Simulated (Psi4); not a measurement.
The Psi4 input:
```
memory 2 GB

molecule mol {
0 1
Se   -0.701258   -0.197711    1.000296
I     1.129563    0.523640   -0.556833
S    -2.149088   -1.164131   -0.265833
H    -1.638666   -2.404661   -0.244584
}

set {
  basis def2-svpd
  reference rks
}

energy('cam-b3lyp')
print_variables()
```

Q: What number of basis functions does Psi4 with CAM-B3LYP/def2-SVPD give?

A: 111

Q: Predict the dipole moment from CAM-B3LYP/def2-SVPD.

A: 1.10 D

Q: Predict the total energy from CAM-B3LYP/def2-SVPD.

A: -3097.7870 Eh
